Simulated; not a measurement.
Pu+, 93 electrons, occupied as [Rn] 5f6 7s1.

Method: Dirac Kohn-Sham, B86b exchange with PBE correlation, spin-unpolarised, spherical densities, point nucleus; open shells fill j = l - 1/2 first; computed with a radial shooting solver on a logarithmic mesh with Libxc functionals.

Energy parts (eV):
| part | energy |
|---|---|
| total | -808007.94 |
| kinetic | 1004199.47 |
| electron-nucleus | -2098603.81 |
| Hartree | 300008.97 |
| exchange-correlation | -13612.58 |

Orbitals (lengths in bohr, moments of r in powers of bohr):
orbital  occ.  eigenvalue (eV)   <1/r>       <r^4>
1s1/2       2        -122117.2   128.1   1.739e-07
2s1/2       2        -22994.91   32.51  0.00002335
2p1/2       2        -22180.51   32.37  0.00001329
2p3/2       4        -17914.79   23.36  0.00002605
3s1/2       2        -5846.905   11.79   0.0008302
3p1/2       2        -5478.286   11.67   0.0007023
3p3/2       4        -4489.712   9.287    0.001146
3d3/2       4        -3914.185   9.191   0.0007212
3d5/2       6        -3716.237   8.722   0.0008286
4s1/2       2        -1511.112   5.052     0.01667
4p1/2       2        -1344.243   4.934     0.01690
4p3/2       4        -1083.732   4.116     0.02630
4d3/2       4        -820.5211   3.938     0.02725
4d5/2       6        -772.9857   3.774     0.03075
4f5/2       6        -426.7484   3.515     0.03160
4f7/2       8        -414.1310   3.453     0.03349
5s1/2       2        -341.0847   2.254      0.2937
5p1/2       2        -275.3866   2.140      0.3504
5p3/2       4        -212.2377   1.834      0.5516
5d3/2       4        -116.5650   1.611      0.9222
5d5/2       6        -107.1979   1.547       1.057
6s1/2       2         -54.6459  0.9391       7.388
6p1/2       2         -35.8460  0.8263       12.37
6p3/2       4         -26.0378  0.6948       22.94
7s1/2       1          -8.9205  0.3318       380.3
5f5/2       6          -8.2142  0.9754       16.34
5f7/2       0          -7.2120  0.9411       20.89

The highest occupied level is 5f5/2 at -8.214 eV. Summed over all electrons, <r^2> = 74.06 bohr^2, which gives a Langevin (diamagnetic) susceptibility term of -58.7 x 10^-6 cm^3/mol. The density falls to 0.001 e/bohr^3 at r = 4.58 bohr.

The run behind this took 0.28 s of wall time on one thread (processor not recorded).
